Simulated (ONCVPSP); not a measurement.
**Building the ONCV potential for P (Z = 15) (PBE, scalar-relativistic).**

The input file (ONCVPSP 4.0.1):

```
# ATOM AND REFERENCE CONFIGURATION
# atsym  z   nc   nv     iexc    psfile
  P 15.00    3    2        4      upf
#
#   n    l    f
    1    0    2.00
    2    0    2.00
    2    1    6.00
    3    0    2.00
    3    1    3.00
#
# PSEUDOPOTENTIAL AND OPTIMIZATION
# lmax
    2
#
#   l,   rc,      ep,       ncon, nbas, qcut
    0    1.30    0.00    4    7    4.80
    1    1.85    0.00    4    8    4.30
    2    2.00    0.15    4    8    4.90
#
# LOCAL POTENTIAL
# lloc, lpopt,  rc(5),   dvloc0
    4    3    1.10    4.00
#
# VANDERBILT-KLEINMAN-BYLANDER PROJECTORs
# l, nproj, debl
    0    2    3.70
    1    2    1.60
    2    2    3.00
#
# MODEL CORE CHARGE
# icmod, fcfact, rcfact
    3    4.75    1.35
#
# LOG DERIVATIVE ANALYSIS
# epsh1, epsh2, depsh
   -2.00    5.00    0.02
#
# OUTPUT GRID
# rlmax, drl
    6.00    0.01
#
# TEST CONFIGURATIONS
# ncnf
    4
# nvcnf
#   n    l    f
    2
    3    0    2.00
    3    1    2.00
#
    2
    3    0    2.00
    3    1    1.00
#
    2
    3    0    2.00
    3    1    0.00
#
    2
    3    0    1.00
    3    1    3.00
#
```

Command:

```bash
oncvpsp.x < P.dat > P.out
```

Resulting log (shortened: citation, most of the input echo, consistency checks and plot data are left out):

```
ONCVPSP  (Optimized Norm-Conservinng Vanderbilt PSeudopotential)
scalar-relativistic version 4.0.1

#   n    l    f        energy (Ha)
    1    0    2.00    -7.6591891E+01
    2    0    2.00    -6.3940627E+00
    2    1    6.00    -4.5750485E+00
    3    0    2.00    -5.1336413E-01
    3    1    3.00    -2.0237180E-01

Reference configufation results
  iterations    26
  all-electron total energy (Ha)   -3.41902143D+02

Begin loop to  construct optimized pseudo wave functions
and semi-local pseudopoentials for all angular momenta

   Wellstate for l =  0  n =  5
     eigenvalue =   3.1866
     asymptotic potential =   3.6866
     half-point radius =  2.9539

Calculating optimized projector #   1

 for l=   0

    Fraction of norm inside rc  0.202351
    Optimizing pswf for qcut=   4.81 a_B^-1,  ecut=  11.56 Ha
    Residual kinetic energy error=  8.55D-04 Ha

    Energy error per electron        Cutoff
         Ha          eV             Ha
         0.01000     0.27211        6.71
         0.00100     0.02721       11.26
         0.00010     0.00272       65.72
         0.00001     0.00027       82.08

Calculating optimized projector #   2

 for l=   0

    Fraction of norm inside rc  0.090971
    Optimizing pswf for qcut=   4.81 a_B^-1,  ecut=  11.56 Ha
    Residual kinetic energy error=  2.74D-02 Ha

    Energy error per electron        Cutoff
         Ha          eV             Ha
         0.01000     0.27211       40.81
         0.00100     0.02721       94.17
         0.00010     0.00272      109.46
         0.00001     0.00027      150.05

   Wellstate for l =  1  n =  4
     eigenvalue =   1.3976
     asymptotic potential =   1.8976
     half-point radius =  2.9420

Calculating optimized projector #   1

 for l=   1

    Fraction of norm inside rc  0.351202
    Optimizing pswf for qcut=   4.30 a_B^-1,  ecut=   9.26 Ha
    Residual kinetic energy error=  1.09D-04 Ha

    Energy error per electron        Cutoff
         Ha          eV             Ha
         0.01000     0.27211        2.97
         0.00100     0.02721        4.31
         0.00010     0.00272        9.48
         0.00001     0.00027       49.64

Calculating optimized projector #   2

 for l=   1

    Fraction of norm inside rc  0.261154
    Optimizing pswf for qcut=   4.30 a_B^-1,  ecut=   9.26 Ha
    Residual kinetic energy error=  4.25D-04 Ha

    Energy error per electron        Cutoff
         Ha          eV             Ha
         0.01000     0.27211        4.92
         0.00100     0.02721        8.18
         0.00010     0.00272       11.51
         0.00001     0.00027       54.48

   Wellstate for l =  2  n =  3
     eigenvalue =   0.1500
     asymptotic potential =   0.6500
     half-point radius =  7.6341

   Wellstate for l =  2  n =  5
     eigenvalue =   3.1500
     asymptotic potential =   3.6500
     half-point radius =  3.3661

Calculating optimized projector #   1

 for l=   2

    Fraction of norm inside rc  0.123813
    Optimizing pswf for qcut=   4.90 a_B^-1,  ecut=  11.99 Ha
    Residual kinetic energy error=  2.01D-04 Ha

    Energy error per electron        Cutoff
         Ha          eV             Ha
         0.01000     0.27211        5.74
         0.00100     0.02721        9.55
         0.00010     0.00272       15.83
         0.00001     0.00027       53.40

Calculating optimized projector #   2

 for l=   2

    Fraction of norm inside rc  0.222524
    Optimizing pswf for qcut=   4.90 a_B^-1,  ecut=  11.99 Ha
    Residual kinetic energy error=  5.34D-02 Ha

    Energy error per electron        Cutoff
         Ha          eV             Ha
         0.01000     0.27211       18.01
         0.00100     0.02721       66.29
         0.00010     0.00272       77.02
         0.00001     0.00027       95.82

Construct Vanderbilt / Kleinmman-Bylander projectors

B matrix Hermiticity error, ll=   0
   1   2   -1.9864E-04

  Orthonormal projector coefficients  2.0262E+01  2.8529E+00

B matrix Hermiticity error, ll=   1
   1   2    8.7721E-05

  Orthonormal projector coefficients  2.3238E+00  4.0737E-01

B matrix Hermiticity error, ll=   2
   1   2   -2.6600E-05

  Orthonormal projector coefficients -3.6692E+00 -9.4462E-01

Model core correction analysis
  based on d2Exc/dn_idn_j

d2excae - all-electron derivatives

   -3.600912D-02   -2.855045D-02
   -2.855124D-02   -2.687748D-02

d2excps - pseudofunction derivatives with no core correction

   -3.832860D-02   -2.992301D-02
   -2.992511D-02   -2.757919D-02

rms 2nd derivative error    1.552723E-03

rmatch, rhocmatch    1.0471    1.1521

Teter function model core charge with specified parameters

d2excps - pseudofunction derivatives with core correction

   -3.545815D-02   -2.833199D-02
   -2.833370D-02   -2.676612D-02

rms 2nd derivative error    3.205550E-04

Pseudoatom total energy   -6.438683

Diagnostic tests using Vanderbilt-Kleinman-Bylander pseudopotentials
  1 or more projectors used as specified by nproj input data

   l    rcore       rmatch      e in        delta e   norm test  slope test

   0   1.3064977   1.3461658  -0.5133641  -0.0000002   1.0000310   1.0000185
   0   1.3064977   1.3461658   3.1866359   0.0000164   1.0003128   1.0003128

   1   1.8594715   1.9159291  -0.2023718  -0.0000005   1.0000217   1.0000566
   1   1.8594715   1.9159291   1.3976282   0.0000004   1.0001375   1.0001375

   2   2.0098483   2.0708716   0.1500000   0.0000030   1.0000120   1.0000120
   2   2.0098483   2.0708716   3.1500000   0.0000465   1.0000681   1.0000681

 Testing for bound ghosts
   n   l    E NL Schr. Eq   E Basis Diag.   E Cutoff

   1   0       -0.513364       -0.484645    108.78

   2   1       -0.202372       -0.192996     87.07

 Testing for highly-localized positive-energy ghosts
       l    <radius>/rc     E Basis Diag.   E Cutoff

       0        0.939016        6.900995    108.78  WARNING - GHOST(+)

Test configuration 0

   n   l     f        eae           eps        diff
   1   0  2.0000  -76.59189075
   2   0  2.0000   -6.39406272
   2   1  6.0000   -4.57504848
   3   0  2.0000   -0.51336413   -0.51336430   -1.66D-07
   3   1  3.0000   -0.20237180   -0.20237230   -5.02D-07

    Total energies and differences
      AE_ref= -3.41902143D+02  AE_tst= -3.41902143D+02  dif=  0.00D+00
      PS_ref= -6.43868314D+00  PS_tst= -6.43868314D+00  dif=  8.88D-15
      PSP excitation error= -8.88D-15

Test configuration 1

   n   l     f        eae           eps        diff
   1   0  2.0000  -76.99054902
   2   0  2.0000   -6.78485345
   2   1  6.0000   -4.96658816
   3   0  2.0000   -0.85579034   -0.85566417    1.26D-04
   3   1  2.0000   -0.52239719   -0.52225467    1.43D-04

    Total energies and differences
      AE_ref= -3.41902143D+02  AE_tst= -3.41544589D+02  dif=  3.58D-01
      PS_ref= -6.43868314D+00  PS_tst= -6.08116024D+00  dif=  3.58D-01
      PSP excitation error=  3.08D-05

Test configuration 2

   n   l     f        eae           eps        diff
   1   0  2.0000  -77.48150135
   2   0  2.0000   -7.25895834
   2   1  6.0000   -5.44219278
   3   0  2.0000   -1.24787342   -1.24736438    5.09D-04
   3   1  1.0000   -0.89209700   -0.89149108    6.06D-04

    Total energies and differences
      AE_ref= -3.41902143D+02  AE_tst= -3.40840950D+02  dif=  1.06D+00
      PS_ref= -6.43868314D+00  PS_tst= -5.37782281D+00  dif=  1.06D+00
      PSP excitation error=  3.33D-04

Test configuration 3

   n   l     f        eae           eps        diff
   1   0  2.0000  -78.05541584
   2   0  2.0000   -7.80532563
   2   1  6.0000   -5.99094681
   3   0  2.0000   -1.67625132   -1.67488964    1.36D-03

    Total energies and differences
      AE_ref= -3.41902143D+02  AE_tst= -3.39748055D+02  dif=  2.15D+00
      PS_ref= -6.43868314D+00  PS_tst= -4.28590807D+00  dif=  2.15D+00
      PSP excitation error=  1.31D-03

Test configuration 4

   n   l     f        eae           eps        diff
   1   0  2.0000  -77.04632613
   2   0  2.0000   -6.83943225
   2   1  6.0000   -5.02065518
   3   0  1.0000   -0.88118621   -0.88114052    4.57D-05
   3   1  3.0000   -0.54429044   -0.54418626    1.04D-04

    Total energies and differences
      AE_ref= -3.41902143D+02  AE_tst= -3.41209421D+02  dif=  6.93D-01
      PS_ref= -6.43868314D+00  PS_tst= -5.74594529D+00  dif=  6.93D-01
      PSP excitation error= -1.61D-05
```

The run took about 2.5 s on one core of a shared server CPU.
